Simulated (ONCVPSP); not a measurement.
How hard is this cerium (Ce) ONCV potential?

- Element: cerium
- Generator: ONCVPSP 4.0.1
- Type: optimised norm-conserving Vanderbilt (ONCV)
- Functional: PBEsol
- Relativity: scalar-relativistic
- Frozen core: [Xe]
- Valence charge: 4
- Reference configuration: 4f1 5d1 6s2
- Partial waves: 6s: rc 3.44 bohr, ncon 5, nbas 9, qcut 1.8 1/bohr, 2 projectors, debl 2.5 Ha; p scattering state at 0.12 Ha: rc 3.58 bohr, ncon 4, nbas 9, qcut 2.2 1/bohr, 3 projectors, debl 2.3 Ha; 5d: rc 3.72 bohr, ncon 4, nbas 9, qcut 3.9 1/bohr, 3 projectors, debl 3.9 Ha; 4f: rc 1.30 bohr, ncon 4, nbas 9, qcut 11.5 1/bohr, 2 projectors, debl 0.7 Ha
- Local potential: polynomial inside 1.12 bohr (lpopt 5, dvloc0 3 Ha)
- Core correction: Teter function, parameters optimised by the program

In the p channel the program set the typed energies aside and used 0.050, 2.350, 4.650 Ha.

For each optimised wave give the share of its norm inside rc, the residual kinetic energy above qcut (Ha) and the cutoffs (Ha) for errors of 10, 1, 0.1 and 0.01 mHa per electron.

| wave | norm inside rc | residual KE | 10 mHa | 1 mHa | 0.1 mHa | 0.01 mHa |
| --- | --- | --- | --- | --- | --- | --- |
| 6s | 0.288 | 5.3e-04 | 0.8 | 1.6 | 8.7 | 18.3 |
| s projector 2 | 0.199 | 4.0e-01 | 6.0 | 15.8 | 19.4 | 22.7 |
| p projector 1 | 0.314 | 5.6e-04 | 0.8 | 1.8 | 18.0 | 22.7 |
| p projector 2 | 0.200 | 1.5e-01 | 5.7 | 14.8 | 24.2 | 26.7 |
| p projector 3 | 0.138 | 1.1e+00 | 17.3 | 33.3 | 41.3 | 58.2 |
| 5d | 0.768 | 1.2e-06 | 3.8 | 5.1 | 6.1 | 7.0 |
| d projector 2 | 0.193 | 3.6e-04 | 6.5 | 7.5 | 20.5 | 30.0 |
| d projector 3 | 0.154 | 2.2e-01 | 16.9 | 29.3 | 34.0 | 39.9 |
| 4f | 0.718 | 2.7e-04 | 54.3 | 62.0 | 110.9 | 212.0 |
| f projector 2 | 0.053 | 5.0e-05 | 46.6 | 56.6 | 64.2 | 89.0 |

The occupied waves need 62 Ha and 111 Ha for 1 and 0.1 mHa. Note: ghosts flagged at negative energy: s at -175.8 eV, p at -23.8 eV, d at -3405.3 eV; GHOST(+) flagged for p at 131.3 eV, d at 224.3 eV. A true bound ghost makes a file unfit for plane-wave use. Its largest configuration-test error is -2648 meV.

The ONCVPSP run behind this took 11 s of wall time on one thread (processor not recorded).
